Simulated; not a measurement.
`C[O][Zn][NH2]` and `C[O][Zn][F]` differ in one atom or group.

PBE0-D4/def2-TZVP geometries, multiplicity 1. Each molecule was computed in one conformer, which needn't be the lowest.

Scalar relativity is left out up to krypton.

| property | `C[O][Zn][NH2]` |
| --- | --- |
| HOMO energy (PBE/def2-TZVPP) / eV | -5.70 |
| LUMO energy (PBE/def2-TZVPP) / eV | -1.47 |
| HOMO energy (PBE0/def2-TZVPP) / eV | -7.07 |
| HOMO energy (B3LYP/def2-TZVPP) / eV | -6.85 |
| HOMO–LUMO gap (PBE0/def2-TZVPP) / eV | 6.44 |
| size of the dipole moment (B3LYP/def2-TZVPP) / D | 2.13 |

Give the same properties after the change, and the shifts. (Estimate.)

The calculation gave: 
| property | `C[O][Zn][F]` | shift |
| --- | --- | --- |
| HOMO energy (PBE/def2-TZVPP) / eV | -6.30 | -0.60 |
| LUMO energy (PBE/def2-TZVPP) / eV | -2.35 | -0.88 |
| HOMO energy (PBE0/def2-TZVPP) / eV | -7.82 | -0.75 |
| HOMO energy (B3LYP/def2-TZVPP) / eV | -7.62 | -0.77 |
| HOMO–LUMO gap (PBE0/def2-TZVPP) / eV | 6.43 | -0.01 |
| size of the dipole moment (B3LYP/def2-TZVPP) / D | 1.96 | -0.17 |

Dipoles are sizes alone; their direction can turn.

B3LYP here is the variant with VWN-RPA as its local correlation; programs differ in this.

Positive LUMOs are unbound, so they and the gaps depend on the basis.

Wall-clock times of runs on species here (7 to 9 atoms): PBE0-D4/def2-TZVPP single point (2 runs), 0.9 to 9.6 s each on 2 to 4 threads; PBE0-D4/def2-TZVP vibrational analysis, 45 s on 4 threads; PBE0-D4/def2-TZVP relaxation (2 runs), 14 s to 6.3 min each on 2 to 4 threads. The processor was AMD EPYC 9R45 (where recorded). Some hosts were shared, and the program was a development build.
